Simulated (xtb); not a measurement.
xtb input (GFN2-xTB):

```bash
xtb mol.xyz --gfn 2 --sp --chrg -1 --uhf 1
```
mol.xyz:
```
6

Si     0.00714127     1.04995696     0.80957954
H     -0.41840924     1.86076314    -0.40814884
Si     0.01975272    -0.90056355    -0.58375403
H      0.97687736    -0.69981080    -1.70695297
H     -1.33626862    -1.10126450    -1.16589692
H      0.40128468    -2.15119550     0.11944169
```

Output:

```
-----------------------------------------------------------
     |                   =====================                   |
     |                           x T B                           |
     |                   =====================                   |
     |                         S. Grimme                         |
     |          Mulliken Center for Theoretical Chemistry        |
     |                    University of Bonn                     |
      -----------------------------------------------------------

   xtb is free software: you can redistribute it and/or modify it under
   the terms of the GNU Lesser General Public License as published by
   the Free Software Foundation, either version 3 of the License, or
   (at your option) any later version.

   xtb is distributed in the hope that it will be useful,
   but WITHOUT ANY WARRANTY; without even the implied warranty of
   MERCHANTABILITY or FITNESS FOR A PARTICULAR PURPOSE.  See the
   GNU Lesser General Public License for more details.

   Cite this work as:
   * C. Bannwarth, E. Caldeweyher, S. Ehlert, A. Hansen, P. Pracht,
     J. Seibert, S. Spicher, S. Grimme, WIREs Comput. Mol. Sci., 2020, 11,
     e01493. DOI: 10.1002/wcms.1493

   for GFN2-xTB:
   * C. Bannwarth, S. Ehlert and S. Grimme., J. Chem. Theory Comput., 2019,
     15, 1652-1671. DOI: 10.1021/acs.jctc.8b01176
   for GFN1-xTB:
   * S. Grimme, C. Bannwarth, P. Shushkov, J. Chem. Theory Comput., 2017,
     13, 1989-2009. DOI: 10.1021/acs.jctc.7b00118
   for GFN0-xTB:
   * P. Pracht, E. Caldeweyher, S. Ehlert, S. Grimme, ChemRxiv, 2019, preprint.
     DOI: 10.26434/chemrxiv.8326202.v1
   for GFN-FF:
   * S. Spicher and S. Grimme, Angew. Chem. Int. Ed., 2020, 59, 15665-15673.
     DOI: 10.1002/anie.202004239

   for ALPB and GBSA implicit solvation:
   * S. Ehlert, M. Stahn, S. Spicher, S. Grimme, J. Chem. Theory Comput.,
     2021, 17, 4250-4261. DOI: 10.1021/acs.jctc.1c00471

   for ddCOSMO and CPCM-X implicit solvation:
   * M. Stahn, S. Ehlert, S. Grimme, J. Phys. Chem. A,
     2023, XX, XXXX-XXXX. DOI: 10.1021/acs.jpca.3c04382

   for DFT-D4:
   * E. Caldeweyher, C. Bannwarth and S. Grimme, J. Chem. Phys., 2017,
     147, 034112. DOI: 10.1063/1.4993215
   * E. Caldeweyher, S. Ehlert, A. Hansen, H. Neugebauer, S. Spicher,
     C. Bannwarth and S. Grimme, J. Chem. Phys., 2019, 150, 154122.
     DOI: 10.1063/1.5090222
   * E. Caldeweyher, J.-M. Mewes, S. Ehlert and S. Grimme, Phys. Chem. Chem. Phys.
     2020, 22, 8499-8512. DOI: 10.1039/D0CP00502A

   for sTDA-xTB:
   * S. Grimme and C. Bannwarth, J. Chem. Phys., 2016, 145, 054103.
     DOI: 10.1063/1.4959605

   in the mass-spec context:
   * V. Asgeirsson, C. Bauer and S. Grimme, Chem. Sci., 2017, 8, 4879.
[...]
                  HL-Gap            0.0776037 Eh            2.1117 eV
             Fermi-level           -0.0328469 Eh           -0.8938 eV

 SCC (total)                   0 d,  0 h,  0 min,  0.003 sec
 SCC setup                      ...        0 min,  0.000 sec (  2.555%)
 Dispersion                     ...        0 min,  0.000 sec (  0.780%)
 classical contributions        ...        0 min,  0.000 sec (  0.607%)
 integral evaluation            ...        0 min,  0.000 sec ( 15.190%)
 iterations                     ...        0 min,  0.002 sec ( 57.369%)
 molecular gradient             ...        0 min,  0.001 sec ( 21.739%)
 printout                       ...        0 min,  0.000 sec (  1.540%)

         :::::::::::::::::::::::::::::::::::::::::::::::::::::
         ::                     SUMMARY                     ::
         :::::::::::::::::::::::::::::::::::::::::::::::::::::
         :: total energy              -5.556449621462 Eh    ::
         :: gradient norm              0.073923441969 Eh/a0 ::
         :: HOMO-LUMO gap              2.111704442878 eV    ::
         ::.................................................::
         :: SCC energy                -5.588471330287 Eh    ::
         :: -> isotropic ES            0.110203349632 Eh    ::
         :: -> anisotropic ES         -0.011314362720 Eh    ::
         :: -> anisotropic XC         -0.006627333401 Eh    ::
         :: -> dispersion             -0.005956141600 Eh    ::
         :: repulsion energy           0.032021708825 Eh    ::
         :: add. restraining           0.000000000000 Eh    ::
         :: total charge              -1.000000000000 e     ::
         :::::::::::::::::::::::::::::::::::::::::::::::::::::

           -------------------------------------------------
          |                Property Printout                |
           -------------------------------------------------

    * Orbital Energies and Occupations

         #    Occupation            Energy/Eh            Energy/eV
      -------------------------------------------------------------
         1        2.0000           -0.4685830             -12.7508
         2        2.0000           -0.3239443              -8.8150
         3        2.0000           -0.2291947              -6.2367
         4        2.0000           -0.2285546              -6.2193
         5        2.0000           -0.1485807              -4.0431
         6        2.0000           -0.0950158              -2.5855
         7        1.0000           -0.0379918              -1.0338 (HOMO)
         8                          0.0396119               1.0779 (LUMO)
         9                          0.0577010               1.5701
        10                          0.0580348               1.5792
        11                          0.0840939               2.2883
        12                          0.1502501               4.0885
Note: The following floating-point exceptions are signalling: IEEE_UNDERFLOW_FLAG IEEE_DENORMAL
normal termination of xtb
        13                          0.1614920               4.3944
        14                          0.1708864               4.6501
        15                          0.2005429               5.4571
        16                          0.2602389               7.0815
        17                          0.2629285               7.1546
        18                          0.6016151              16.3708
       ...                                ...                  ...
        22                          0.9121629              24.8212
      -------------------------------------------------------------
                  HL-Gap            0.0776037 Eh            2.1117 eV
             Fermi-level           -0.0328469 Eh           -0.8938 eV

     #   Z          covCN         q      C6AA      α(0)
     1  14 Si       1.802    -0.190   214.913    31.155
     2   1 H        0.895    -0.264    17.182     6.486
     3  14 Si       3.639     0.286   103.086    19.472
     4   1 H        0.910    -0.264    17.222     6.492
     5   1 H        0.910    -0.264    17.222     6.492
     6   1 H        0.912    -0.303    23.116     7.521

 Mol. C6AA /au·bohr⁶  :       1740.839155
 Mol. C8AA /au·bohr⁸  :      71919.786572
 Mol. α(0) /au        :         77.616764

Wiberg/Mayer (AO) data.
largest (>0.10) Wiberg bond orders for each atom

 ---------------------------------------------------------------------------
     #   Z sym  total        # sym  WBO       # sym  WBO       # sym  WBO
 ---------------------------------------------------------------------------
     1  14 Si   2.260 --     3 Si   1.328     2 H    0.892
     2   1 H    0.930 --     1 Si   0.892
     3  14 Si   3.902 --     1 Si   1.328     5 H    0.853     4 H    0.853
                             6 H    0.833
     4   1 H    0.930 --     3 Si   0.853
     5   1 H    0.930 --     3 Si   0.853
     6   1 H    0.908 --     3 Si   0.833
 ---------------------------------------------------------------------------

Topologies differ in total number of bonds
Writing topology from bond orders to xtbtopo.mol

molecular dipole:
                 x           y           z       tot (Debye)
 q only:        0.166       0.340       0.963
   full:       -0.018      -0.729      -0.618       2.429
molecular quadrupole (traceless):
                xx          xy          yy          xz          yz          zz
 q only:        4.126       1.351      -6.184      -0.188      -2.081       2.058
  q+dip:        4.854       0.715      -5.440      -0.222      -4.710       0.586
   full:        6.372       0.336      -4.975      -0.627      -7.135      -1.397

           -------------------------------------------------
          | TOTAL ENERGY               -5.556449621462 Eh   |
          | GRADIENT NORM               0.073923441969 Eh/α |
          | HOMO-LUMO GAP               2.111704442878 eV   |
           -------------------------------------------------

------------------------------------------------------------------------
------------------------------------------------------------------------
 total:
 SCF:
```
